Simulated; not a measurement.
All-electron atom: Rb2+ in [Ar] 3d10 4s2 4p4 5s1 (not the ground configuration).

All-electron calculation, scalar-relativistic Kohn-Sham, BLYP, spin-polarised, spherical densities, finite nucleus; open shells are filled with parallel spins first (spin-orbit coupling, left out, can overturn this in heavy ions); Fermi nuclear charge, rms radius 4.2036 fm. Program: a radial shooting solver on a logarithmic mesh with Libxc functionals.

Energy parts (hartree):
part                       energy
total                 -2979.72728
kinetic                3051.91306
electron-nucleus      -7147.88876
Hartree                1216.57764
exchange-correlation   -100.32922

Orbitals (lengths in bohr, moments of r in powers of bohr):
| orbital | occ. | eigenvalue (hartree) | <1/r> |
|---|---|---|---|
| 1s up | 1 | -553.6070 | 37.88 |
| 1s down | 1 | -553.5983 | 37.88 |
| 2s up | 1 | -74.81056 | 8.432 |
| 2s down | 1 | -74.80540 | 8.432 |
| 2p up | 3 | -66.44675 | 8.242 |
| 2p down | 3 | -66.43870 | 8.241 |
| 3s up | 1 | -11.92598 | 2.809 |
| 3s down | 1 | -11.91514 | 2.809 |
| 3p up | 3 | -9.24365 | 2.655 |
| 3p down | 3 | -9.23160 | 2.656 |
| 3d up | 5 | -4.80391 | 2.392 |
| 3d down | 5 | -4.78997 | 2.395 |
| 4s up | 1 | -2.07533 | 0.9603 |
| 4s down | 1 | -1.99614 | 0.9614 |
| 4p up | 3 | -1.44335 | 0.8348 |
| 4p down | 1 | -1.36624 | 0.8301 |
| 4d up | 0 | -0.61006 | 0.5581 |
| 5s up | 1 | -0.57718 | 0.3778 |
| 4d down | 0 | -0.55261 | 0.5390 |
| 5s down | 0 | -0.54052 | 0.3747 |
| 5p up | 0 | -0.43148 | 0.3223 |

The highest occupied level is 5s up at -15.706 eV. The configuration is held as typed, so some empty levels lie below it. Spin moment in Bohr magnetons: 3.

Run time: the run behind this needed 0.21 s on one thread (processor not recorded).
